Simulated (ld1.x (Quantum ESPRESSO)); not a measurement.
## An odd input for ld1.x (Quantum ESPRESSO) 7.5 (Er (Z = 68))

Command:

```bash
ld1.x < Er.in > Er.out
```

Input:

```
&input
   title='Er', zed=68., rel=1, dft='PBESOL', iswitch=3,
   config='[Xe] 4f12 5d0 6s1 6p0',
   nld=4, rlderiv=4.90, eminld=-3.0, emaxld=5.0, deld=0.02
 /
 &inputp
   pseudotype=3, tm=.true., lloc=-1,
   nlcc=.true., new_core_ps=.true.,
   which_augfun='PSQ', rmatch_augfun_nc=.true.,
   file_pseudopw='Er.UPF', file_wfcaegen='ae.wfc', file_wfcncgen='nc.wfc', file_beta='beta', file_chi='chi', file_wfcusgen='us.wfc'
 /
8
6S  1  0   1.00   0.00  3.00  3.40  0.0
6S  1  0   0.00   0.30  3.00  3.40  0.0
6P  2  1   0.00   0.00  4.30  4.50  0.0
6P  2  1   0.00   0.10  4.30  4.50  0.0
5D  3  2   0.00   0.00  1.75  2.10  0.0
5D  3  2   0.00   3.80  1.75  2.10  0.0
4F  4  3  12.00   0.00  0.70  0.75  0.0
4F  4  3   0.00   1.35  0.70  0.75  0.0
 &test
   configts(1)='4f12 5d0 6s1 6p0'
 /
```

This is an input that runs to its end, with one change: rcloc left out although the local part is a smoothed all-electron potential. The unchanged file is no sound one. The ghost test of this file was not conclusive. Its overlap operator is not positive definite in a basis up to 400 Ry (lowest eigenvalue p -6330.12), so the file is unfit for use: the generalised eigenproblem breaks down once the basis is large enough, and its test numbers describe a broken file.

How does the run end?

The program refuses the input: "ld1_readin: rcloc must be positive".

```
Program LD1 v.7.5

 %%%%%%%%%%%%%%%%%%%%%%%%%%%%%%%%%%%%%%%%%%%%%%%%%%%%%%%%%%%%%%%%%%%%%%%%%%%%%%
     Error in routine ld1_readin (1):
     rcloc must be positive
 %%%%%%%%%%%%%%%%%%%%%%%%%%%%%%%%%%%%%%%%%%%%%%%%%%%%%%%%%%%%%%%%%%%%%%%%%%%%%%

     stopping ...
```
